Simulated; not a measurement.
The numbers below are computed, except where a source is named.
The curium ion Cm38+, 58 electrons, occupied as [Kr] 4d10 4f12 (the NIST ground configuration). Code: a radial shooting solver on a logarithmic mesh with Libxc functionals. Model: scalar-relativistic Kohn-Sham, LDA (Slater exchange, VWN5 correlation), spin-polarised, spherical densities, finite nucleus; open shells are filled with parallel spins first (spin-orbit coupling, left out, can overturn this in heavy ions); Fermi nuclear charge, rms radius 5.8153 fm.

Normalised radial functions P(r) = r R(r), r in bohr:

```
   r/bohr * 4s down, o 4p up (the largest magnitude, 2.13, reaches the edge; | marks zero, & curves that meet)
0.0005878                             o  *
0.0007472                             o   *
0.0009499                             o   *
 0.001217                             o    *
 0.001547                             o     *
 0.001967                             o     *
 0.002501                             |o     *
 0.003179                             |o     *
 0.004042                             |o      *
 0.005179                             | o     *
 0.006584                             |  o   *
  0.00837                             |   o *
  0.01064                             |   * o
  0.01353                             |*     o
   0.0172                          *  |        o
  0.02186                      *      |          o
  0.02801                  *          |          o
  0.03561                 *           |         o
  0.04527                    *        |     o
  0.05755                           * o
  0.07316                     o       |       *
    0.093              o              |               *
   0.1192              o              |              *
   0.1515                       o     |   *
   0.1926                *            |        o
   0.2448   *                         |                     o
   0.3113  *                          |                          o
   0.3957           *                 |                    o
   0.5071                     *       |          o
   0.6446                           * |   o
   0.8195                             *o
    1.042                             &
```

4s down: eigenvalue -2873.4 eV, 3 radial nodes at r = 0.0143, 0.0601, 0.162 bohr, <r> = 0.294 bohr, 90 % of the charge inside 0.419 bohr. 4p up: eigenvalue -2468.9 eV, 2 radial nodes at r = 0.0572, 0.169 bohr, <r> = 0.316 bohr, 90 % of the charge inside 0.454 bohr.

Cost: the run behind this took 0.19 s of wall time on one thread (processor not recorded).
